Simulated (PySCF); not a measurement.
Compound: CH₁₀BNOSi₂.
SMILES: `COBN([SiH3])[SiH3]`

Torsions of this conformer, `[CH3:1][O:2][BH:3][N:4]([SiH3:5])[SiH3:6]`: C1–O2–B3–N4 -179°, O2–B3–N4–Si5 180°.

The closed-shell ground state was solved at several levels (PySCF, density fitting, gas phase, non-relativistic). One conformer (not necessarily the lowest) at the PBE0-D3(BJ)/def2-SVP geometry, without solvent, vibrations or thermal averaging.

```json
{"level": "PBE0/def2-SVPD", "basis functions": "211", "HOMO (eV)": "-7.74", "LUMO (eV)": "0.22", "gap (eV)": "7.96", "dipole (D)": "1.39"}
{"level": "CAM-B3LYP/pcSseg-2", "basis functions": "370", "HOMO (eV)": "-9.08", "LUMO (eV)": "1.08", "gap (eV)": "10.16", "dipole (D)": "1.43"}
```

(1) Estimate the row for PBE0/pcSseg-1, a basis of 166 functions; the other rows only guide the guess.

(2) Over all these levels, which gives the widest orbital gap and which the narrowest?

(3) How far do the dipole and the HOMO energy spread over the levels?

Answers

(1) HOMO -7.71 eV, LUMO 0.43 eV, gap 8.14 eV, dipole 1.50 D.

(2) CAM-B3LYP/pcSseg-2 (range-separated hybrid) has the widest, 10.16 eV, and PBE0/def2-SVPD (global hybrid, 25 % exact exchange) the narrowest, 7.96 eV. Functional and basis both differ between the two, so the spread mixes both effects.

(3) The dipole runs from 1.39 to 1.50 D (mean 1.44 D) and the HOMO from -9.08 to -7.71 eV.

Wall times with 16 atoms in the input: PBE0/pcSseg-1 NMR shielding, 24 s; TDDFT PBE0/def2-SVPD, 74 s; CAM-B3LYP/pcSseg-2 NMR shielding, 2 min. They ran on one thread (processor not recorded). The times give a sense of scale, and aren't a controlled comparison.
